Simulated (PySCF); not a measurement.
Electron correlation in Po²⁺ (polonium, charge +2)

[Xe] 4f14 5d10 6s2 6p2, high-spin 3P determinant. Calculation: PySCF 2.14, in x2c-TZVPPall; scalar relativity by spin-free X2C-1e. Frozen: [Xe] 4f14 5d10; 4 electrons correlated.

MP2 pair energies summed by pair of shells (mhartree):

| pair | energy | share (%) |
| --- | --- | --- |
| 6s-6p | -23.47 | 61.8 |
| 6s-6s | -10.80 | 28.4 |
| 6p-6p | -3.74 | 9.8 |

Total MP2 correlation energy: -38.00 mhartree.

Same-spin part -6.71 and opposite-spin part -31.30 mhartree; SCS-MP2 scales them by 1/3 and 6/5 to -39.79 mhartree.

Spin-orbit coupling is strong in this species, so the high-spin LS determinant is a model state.

The PySCF run behind this needed 0.23 s (wall time) on one thread of Arm Neoverse V1. The host was shared with other jobs, which can slow a run. Work shared with other runs, such as the integrals, isn't counted.
